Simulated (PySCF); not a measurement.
A PySCF script (with the pyscf-properties extension) for the NMR shieldings of `[SiH3]P1[SiH2]CCC[Si@H]1Br`, C3H12BrPSi3, on a GFN2-xTB geometry:

```python
import basis_set_exchange as bse
import numpy as np
from pyscf import gto, dft
from pyscf.prop import nmr

atoms = """
Si    3.237418   -0.403408   -0.744254
P     1.537137   -0.239637    0.692217
Si    0.466033    1.609368    0.038745
C    -1.350786    1.439217    0.591229
C    -2.139114    0.308151   -0.073253
C    -1.727313   -1.083241    0.411219
Si    0.015390   -1.633389   -0.112473
Br   -0.044362   -1.739009   -2.344572
H     3.669453   -1.798401   -0.678263
H     4.243959    0.517947   -0.227823
H     2.844412   -0.051294   -2.107762
H     0.515659    1.786941   -1.418625
H     1.126208    2.723747    0.716942
H    -1.852488    2.383446    0.372634
H    -1.392930    1.311592    1.675783
H    -3.202345    0.445882    0.149493
H    -2.031268    0.370491   -1.160508
H    -1.789465   -1.115583    1.500676
H    -2.448264   -1.812232    0.034322
H     0.317519   -3.009912    0.271540
"""
names = dict.fromkeys(["Si", "P", "C", "Br", "H"], "pcSseg-1")
basis = {el: gto.basis.parse(bse.get_basis(n, elements=[el], fmt="nwchem")) for el, n in names.items()}
mol = gto.M(atom=atoms, basis=basis, charge=0, verbose=0)
mf = dft.RKS(mol, xc="PBE0")
mf.grids.level = 2
mf.grids.alignment = dft.numint.BLKSIZE   # the property module wants whole blocks of grid points
mf.conv_tol = 1e-9
mf.kernel()

calc = nmr.RKS(mf)   # GIAO
C = mf.mo_coeff
Co = C[:, mf.mo_occ > 0]
resp = mf.gen_response(singlet=True, hermi=2)
def vind(x):   # induced exchange potential for any number of trial vectors
    d = np.einsum("pi,xij,qj->xpq", C, 2 * x.reshape(-1, C.shape[1], Co.shape[1]), Co, optimize=True)
    return np.einsum("xpq,pi,qj->xij", resp(d - d.transpose(0, 2, 1)), C, Co, optimize=True).ravel()
mo1, _ = nmr.rhf.solve_mo1(calc, with_cphf=vind)
sigma = calc.kernel(mo1)
for i, s in enumerate(sigma):   # ppm
    w = np.linalg.eigvalsh((s + s.T) / 2)
    print("%2d %-2s iso %8.1f  s11 %8.1f  s22 %8.1f  s33 %8.1f" % (i, mol.atom_pure_symbol(i), w.mean(), *w))
```

Task: What are the results?

Result: 
```
 0 Si iso    429.6  s11    389.5  s22    438.7  s33    460.7
 1 P  iso    644.2  s11    599.1  s22    646.3  s33    687.3
 2 Si iso    395.7  s11    361.2  s22    393.7  s33    432.1
 3 C  iso    172.4  s11    158.5  s22    175.9  s33    183.0
 4 C  iso    164.7  s11    155.9  s22    164.2  s33    174.1
 5 C  iso    163.4  s11    157.1  s22    162.3  s33    170.8
 6 Si iso    336.2  s11    260.9  s22    357.0  s33    390.6
 7 Br iso   2683.7  s11   2528.9  s22   2671.4  s33   2850.7
 8 H  iso     27.6  s11     23.9  s22     24.9  s33     33.9
 9 H  iso     27.7  s11     23.4  s22     25.0  s33     34.6
10 H  iso     27.4  s11     22.9  s22     27.9  s33     31.5
11 H  iso     27.1  s11     24.1  s22     25.8  s33     31.3
12 H  iso     27.3  s11     22.9  s22     24.9  s33     34.1
13 H  iso     30.5  s11     24.8  s22     27.9  s33     38.7
14 H  iso     31.0  s11     27.4  s22     28.5  s33     37.0
15 H  iso     29.5  s11     22.7  s22     27.9  s33     37.9
16 H  iso     29.6  s11     25.8  s22     30.1  s33     32.9
17 H  iso     30.8  s11     27.2  s22     28.3  s33     37.0
18 H  iso     30.4  s11     25.6  s22     27.9  s33     37.6
19 H  iso     25.9  s11     21.1  s22     24.0  s33     32.6
```

These numbers come from an equivalent density-fitted implementation of the same equations, which agrees with the script to about 0.01 ppm for H and up to a few tenths of a ppm for heavy atoms, so last digits may differ.

Relativistic effects, spin–orbit coupling among them, are left out; they matter for Br and for the light atoms bonded to it.

Size and cost of the density-fitted run: 248 basis functions, 4.3 min wall time (2.7 min CPU) on 1 thread of an Intel Xeon, shared host; peak memory 1.1 GiB.
